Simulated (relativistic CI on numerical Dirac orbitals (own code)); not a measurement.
**Fr⁴⁹⁺: sensitivity of the levels to the model**

Base calculation: Dirac-Coulomb-Breit CI, orbitals from a KLI potential per configuration, model QED, unscaled Slater integrals.

CI space (outside the closed core [Ar] 3d10): 4s²4p⁶4d², 4s²4p⁶4d4f, 4s²4p⁵4d³, 4s²4p⁵4d²4f, 4s4p⁶4d³, 4s4p⁶4d²4f, 4s²4p⁶4d5s, 4s²4p⁶4f5s, 4s²4p⁶4d5p, 4s²4p⁶4f², 4s²4p⁵4f³, 4s4p⁶4f³, 4s²4p⁶4f5p, 4s²4p⁵4f²5p, 4s4p⁶4f²5p. Double excitations out of closed p, d and f shells are left out; levels of such configurations are missing from the list, as are those of other unlisted configurations, and high levels can miss mixing partners.

The lowest level and the first level of each name with at least 55 % of one term (blank where a level has no safe partner in the second run):

| Level | Base (cm⁻¹) | Shift (cm⁻¹) |
| --- | --- | --- |
| 4s²4p⁶4d² ³F2 | 0 | 0 |
| 4s²4p⁶4d² ³P0 | 93140 | -40144 |
| 4s²4p⁶4d² ³F3 | 345993 | -345993 |
| 4s²4p⁶4d² ³P1 | 401986 | -348990 |
| 4s²4p⁶4d² ¹G4 | 403064 |  |
| 4s²4p⁶4d² ³F4 | 725436 |  |
| 4s²4p⁶4d² ¹S0 | 860424 | -654856 |
| 4s²4p⁶4d4f ³H°4 | 2342310 |  |
| 4s²4p⁵4d³ ³P°1 | 2406866 |  |
| 4s²4p⁵4d³ ³I°7 | 2413527 | -793831 |

At this charge energies of transitions that change n are usually good to better than 1 %, and those within a shell (Δn = 0) to a few per cent.

Task: One thing was changed in a second run, which moved the levels as shown. Which?
A. valence Slater integrals scaled by 0.9
B. configuration mixing switched off
C. QED terms removed
D. non-relativistic limit
E. Breit term removed

Result: D. Non-relativistic limit. Without relativity the fine structure collapses and s electrons lose their extra binding.

LS names give the leading component of a level, which can be under half, so a name can repeat, a term be missing and a line seem to break the LS rules.

Timing: of two timed runs behind this, the shorter took 0.66 s of wall time and the longer 1.1 s, on one thread of Arm Neoverse V2. The hosts were shared, so the times are rough.
